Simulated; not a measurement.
Task: Es42+, 57 electrons, occupied as [Kr] 4d10 4f11 (the NIST ground configuration). Calculated with a radial shooting solver on a logarithmic mesh with Libxc functionals: non-relativistic Kohn-Sham, LDA (Slater exchange, Perdew-Wang correlation), spin-unpolarised, spherical densities, point nucleus; relativity is left out, which matters for an element this heavy. Some entries of the table are withheld. Estimate them.

orbital  occ.  eigenvalue (eV)  <r^2> (bohr^2)
1s          2        -118517.9             (1)
2s          2        -22163.52             (2)
2p          6        -21552.96        0.003481
3s          2        -6851.003         0.02811
3p          6        -6548.601         0.02552
3d         10        -5983.664             (3)
4s          2        -2824.690          0.1169
4p          6        -2680.908          0.1153
4d         10              (4)          0.1098
4f         11        -2048.162         0.09327

Result: 
(1) 1s <r^2> (bohr^2): 0.0003115
(2) 2s <r^2> (bohr^2): 0.004752
(3) 3d <r^2> (bohr^2): 0.01914
(4) 4d eigenvalue (eV): -2413.637

Timing: the run behind this took 0.08 s of wall time on one thread (processor not recorded).
